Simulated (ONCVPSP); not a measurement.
**PBEsol ONCV dataset for cobalt (Co), scalar-relativistic all-electron reference.**

- Element: Co
- Generator: ONCVPSP 4.0.1
- Type: optimised norm-conserving Vanderbilt (ONCV)
- Functional: PBEsol
- Relativity: scalar-relativistic
- Frozen core: [Ar]
- Valence charge: 9
- Reference configuration: 3d7.5 4s1.5
- Partial waves: 4s: rc 1.70 bohr, ncon 5, nbas 9, qcut 3.5 1/bohr, 2 projectors, debl 3.8 Ha; p scattering state at 0.07 Ha: rc 1.50 bohr, ncon 5, nbas 10, qcut 6.5 1/bohr, 2 projectors, debl 1.2 Ha; 3d: rc 1.70 bohr, ncon 4, nbas 9, qcut 11.2 1/bohr, 2 projectors, debl 0.7 Ha
- Local potential: polynomial inside 1.30 bohr (lpopt 5, dvloc0 0 Ha)
- Core correction: Teter function, fcfact 5.25, rcfact 1.3

All-electron outer shells of the reference configuration (PBEsol, scalar-relativistic, ld1.x):

| shell | level (eV) | outermost node (bohr) | outermost maximum (bohr) |
| --- | --- | --- | --- |
| 3p | -62.99 | 0.28 | 0.68 |
| 3d | -6.07 | – | 0.67 |
| 4s | -4.90 | 0.96 | 2.38 |

(1) Is a potential produced?

Results:

(1) No. ONCVPSP 4.0.1 stopped with "optimize: ERROR ps0norm > uunorm, code will stop": the continuity conditions at rc already need more norm inside rc than the all-electron wave has, so norm conservation cannot be met. It happened in the s channel.

Cost: the ONCVPSP run behind this lasted 0.52 s of wall time on one thread (processor not recorded).
